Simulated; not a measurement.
Born–Oppenheimer molecular dynamics of C$_{4}$H$_{9}$BS (15 atoms, charge 0, multiplicity 1). It starts from a relaxed structure.

Computed with UKS PBE-D4/STO-3G.

| Item | Value |
| --- | --- |
| ensemble | NVE (velocity Verlet) |
| time step | 1 fs |
| steps asked | 150 |
| starting velocities drawn for | 500 K |
| masses | H 10 u |
| seed | 844379 |

First frame:

```xyz
15
Properties=species:S:1:pos:R:3
C -2.006 1.063 1.665
C -1.194 0.554 0.702
B -0.504 1.456 -0.342
S 0.605 0.957 -1.602
C 0.788 -0.873 -1.371
C 1.770 -1.241 -0.225
H -2.510 0.434 2.422
H -2.202 2.148 1.740
H -1.057 -0.545 0.708
H -0.724 2.612 -0.330
H 1.171 -1.272 -2.332
H -0.204 -1.332 -1.189
H 1.876 -2.341 -0.155
H 2.771 -0.807 -0.409
H 1.400 -0.864 0.747
```

**Question.** How far do the bonds stretch over the last three quarters of this one trajectory? (Pairs bonded in most of those frames.)

**Answer.** 
```csv
bond,mean (Å),spread (Å),shortest,longest
C1–C2,1.359,0.011,1.34,1.39
C1–H7,1.108,0.022,1.07,1.15
C1–H8,1.110,0.030,1.04,1.19
C2–B3,1.550,0.041,1.47,1.64
C2–H9,1.110,0.032,1.05,1.18
B3–S4,1.751,0.036,1.68,1.81
B3–H10,1.183,0.027,1.12,1.23
S4–C5,1.854,0.030,1.79,1.92
C5–C6,1.558,0.035,1.48,1.64
C5–H11,1.110,0.015,1.08,1.14
C5–H12,1.107,0.017,1.07,1.13
C6–H13,1.111,0.021,1.07,1.15
C6–H14,1.108,0.027,1.05,1.18
C6–H15,1.108,0.018,1.07,1.14
```

Mean temperature of the second half: 215 K. The conserved energy stayed within 0.33 meV per atom of its start (net change 0.17 meV per atom), so the integration is sound. The temperature averaged 0.43 of the 500 K drawn at the start: a run that starts near a minimum puts about half its kinetic energy into the potential. A run of 0.15 ps of so small a system gives no equilibrium averages. Limits of this set-up: minimal basis.

Run time: 9.4 min on 1 thread of Intel(R) Xeon(R) Platinum 8375C CPU @ 2.90GHz (Ice Lake), on a shared host, peak memory 0.15 GiB.
